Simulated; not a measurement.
Program: an electronic-structure code. Geometries: PBE0-D4/def2-TZVP. ΔE: electronic, gas phase. CCSD(T)/CBS adds triple-zeta CCSD(T) − MP2 to the extrapolated MP2 energy (def2 sets, frozen cores). This one scheme is used for every species. Functionals use def2-TZVPP. B3LYP here is the variant with VWN-RPA as its local correlation; programs differ in this. HSE06 is defined as in plane-wave codes. For Se outer-core shells are correlated without core-valence functions, which leaves a few kJ/mol of doubt a bond. Scalar relativity is left out up to krypton. Each species was taken in one conformer, which may not be the lowest.

Consider the substitution at a C–N bond: `C=NC=O` + H₂Se → `O=C[SeH]` + `C=N`.

`C=NC=O`:

Cartesian coordinates in Å:
```
C 0.052 1.080 -0.395
N -0.624 0.215 0.220
C -0.140 -1.071 0.433
O 0.796 -1.342 1.132
H 1.028 0.867 -0.841
H -0.343 2.090 -0.498
H -0.771 -1.838 -0.052
```

H₂Se:

Z-matrix (Å, degrees):
```
Se
H 1 1.467
H 1 1.467 2 91.2
```

`O=C[SeH]`:

Cartesian coordinates in Å:
```
O 1.387 -0.513 0.989
C 0.607 -0.075 0.205
Se -1.294 -0.359 0.346
H 0.889 0.532 -0.673
H -1.589 0.415 -0.867
```

`C=N`:

Cartesian coordinates in Å:
```
C 0.008 -0.271 0.280
N 0.354 0.193 -0.840
H -0.681 0.220 0.977
H 0.414 -1.233 0.599
H -0.095 1.092 -1.017
```

**Question.** Is it downhill or uphill in electronic energy at CCSD(T)/CBS, and by how much? (An estimate is asked.)

**Answer.** Computed: Uphill: ΔE = +7.7 kJ/mol.

**Question.** What do these levels give: LDA (SPW92), B3LYP-D4, r2SCAN0-D4, HSE06-D4, BHLYP-D4, r2SCAN, B3LYP, r2SCAN0, BHLYP, LC-ωPBE, MP2/def2-SVP, CCSD/CBS(def2)? (Estimate.)

**Answer.** The program gave: LDA (SPW92) 14.3, B3LYP-D4 7.0, r2SCAN0-D4 11.2, HSE06-D4 8.8, BHLYP-D4 15.2, r2SCAN 4.9, B3LYP 7.3, r2SCAN0 11.1, BHLYP 16.3, LC-ωPBE 18.5, MP2/def2-SVP 25.9, CCSD/CBS(def2) 10.6 kJ/mol.

**Question.** What do rigid-rotor, harmonic-oscillator terms from PBE0-D4/def2-TZVP frequencies (298.15 K, 1 bar) make of the CCSD(T)/CBS value? (An estimate is asked.)

**Answer.** The calculation gave: ΔZPE = +7.7 kJ/mol, ΔH = +14.5 kJ/mol, ΔS = 7 J/(mol·K), ΔG = +12.4 kJ/mol.

Largest T1 diagnostic among the species: 0.016.

From BLYP to BHLYP (50 % exact exchange), in def2-TZVPP and without D4, ΔE moves by +16.5 kJ/mol. Leaving LDA and LC-ωPBE aside and taking each functional with its dispersion term where it has one, the values, not all of them listed here, spread over 16.3 kJ/mol, from BLYP-D4 to CAM-B3LYP-D4. LDA lies +12.7 kJ/mol from PBE without D4.

Wall-clock times of runs on species here (3 to 7 atoms): BLYP-D4/def2-TZVPP single point (4 runs), 0.5 to 2.4 s each; PBE0-D4/def2-TZVPP single point (4 runs), 0.56 to 3 s each; B3LYP-D4/def2-TZVPP single point (4 runs), 0.81 to 3.8 s each; LC-wPBE/def2-TZVPP single point (3 runs), 0.72 to 2.8 s each; PBE0-D4/def2-TZVP relaxation (4 runs), 3.7 to 45 s each; PBE0-D4/def2-TZVP vibrational analysis (4 runs), 4.5 to 96 s each. They ran on 2 threads of AMD EPYC 7R13 or Arm Neoverse N1 (where recorded). Some hosts were shared with other jobs. The program was a development build.
